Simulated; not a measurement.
Values are calculated unless marked as measured or tabulated.
All-electron atom: Md III in [Hg] 5f13 6p5.5 6f0.5 (fractional occupations, a model configuration).

Level of theory: Dirac Kohn-Sham, PBE, spin-unpolarised, spherical densities, finite nucleus; open shells fill j = l - 1/2 first; Fermi nuclear charge, rms radius 5.89 fm (estimated from 0.836 A^(1/3) + 0.57 fm) (a radial shooting solver on a logarithmic mesh with Libxc functionals).

Energy parts (eV):
part                       energy
total                  -974435.34
kinetic                1263197.64
electron-nucleus      -2579000.85
Hartree                 356919.20
exchange-correlation    -15551.32

Orbitals (lengths in bohr, moments of r in powers of bohr; r(max) is where P^2 peaks):
\begin{tabular}{lrrrrrrr}
orbital & occ. & eigenvalue (eV) & <r> & r(max) & <r^4> & <1/r> & small-component weight \\ \hline
1s1/2 & 2 & -145782.9 & 0.01181 & 0.006778 & 1.174e-07 & 146.4 & 1.59e-01 \\
2s1/2 & 2 & -28258.65 & 0.04866 & 0.04183 & 0.00001510 & 37.89 & 3.82e-02 \\
2p1/2 & 2 & -27385.58 & 0.03877 & 0.02891 & 8.324e-06 & 37.99 & 3.85e-02 \\
2p3/2 & 4 & -21227.24 & 0.05031 & 0.03909 & 0.00001881 & 25.42 & 3.12e-02 \\
3s1/2 & 2 & -7350.148 & 0.1274 & 0.1188 & 0.0005366 & 13.61 & 1.33e-02 \\
3p1/2 & 2 & -6939.902 & 0.1188 & 0.1092 & 0.0004450 & 13.55 & 1.33e-02 \\
3p3/2 & 4 & -5486.689 & 0.1394 & 0.1292 & 0.0008031 & 10.21 & 1.11e-02 \\
3d3/2 & 4 & -4840.967 & 0.1196 & 0.09855 & 0.0004956 & 10.11 & 1.10e-02 \\
3d5/2 & 6 & -4563.944 & 0.1255 & 0.1037 & 0.0005824 & 9.509 & 1.05e-02 \\
4s1/2 & 2 & -1981.332 & 0.2746 & 0.2633 & 0.01041 & 5.839 & 5.00e-03 \\
4p1/2 & 2 & -1788.876 & 0.2712 & 0.2583 & 0.01031 & 5.736 & 4.91e-03 \\
4p3/2 & 4 & -1392.640 & 0.3103 & 0.2959 & 0.01736 & 4.593 & 4.07e-03 \\
4d3/2 & 4 & -1089.016 & 0.3037 & 0.2824 & 0.01725 & 4.421 & 3.85e-03 \\
4d5/2 & 6 & -1019.076 & 0.3148 & 0.2927 & 0.01976 & 4.209 & 3.66e-03 \\
4f5/2 & 6 & -618.9512 & 0.2971 & 0.2438 & 0.01815 & 3.973 & 3.31e-03 \\
4f7/2 & 8 & -599.4078 & 0.3023 & 0.2482 & 0.01936 & 3.894 & 3.23e-03 \\
5s1/2 & 2 & -469.8155 & 0.5569 & 0.5346 & 0.1682 & 2.655 & 1.75e-03 \\
5p1/2 & 2 & -389.6087 & 0.5727 & 0.5446 & 0.1929 & 2.545 & 1.65e-03 \\
5p3/2 & 4 & -286.2237 & 0.6548 & 0.6192 & 0.3302 & 2.104 & 1.32e-03 \\
5d3/2 & 4 & -168.8822 & 0.7144 & 0.6540 & 0.5052 & 1.884 & 1.10e-03 \\
5d5/2 & 6 & -153.6635 & 0.7425 & 0.6772 & 0.5915 & 1.798 & 1.03e-03 \\
6s1/2 & 2 & -80.3894 & 1.230 & 1.121 & 4.125 & 1.099 & 4.20e-04 \\
6p1/2 & 2 & -56.4022 & 1.365 & 1.212 & 6.568 & 0.9767 & 3.37e-04 \\
6p3/2 & 3.5 & -40.4958 & 1.635 & 1.432 & 13.70 & 0.7875 & 2.31e-04 \\
5f5/2 & 6 & -25.3886 & 1.050 & 0.7973 & 3.913 & 1.275 & 5.57e-04 \\
5f7/2 & 7 & -23.2194 & 1.088 & 0.8147 & 4.686 & 1.233 & 5.26e-04 \\
6f5/2 & 0.5 & -5.5021 & 6.451 & 5.916 & 3150 & 0.1809 & 1.12e-05 \\
6f7/2 & 0 & -5.4810 & 6.492 & 5.952 & 3216 & 0.1804 & 1.16e-05 \\
\end{tabular}

The highest occupied level is 6f5/2 at -5.502 eV. Summed over all electrons, <r^2> = 72.74 bohr^2, which gives a Langevin (diamagnetic) susceptibility term of -57.6 x 10^-6 cm^3/mol.

The run behind this needed 0.22 s on one thread of Intel Xeon Platinum 8375C. The host was shared, so the time is rough.
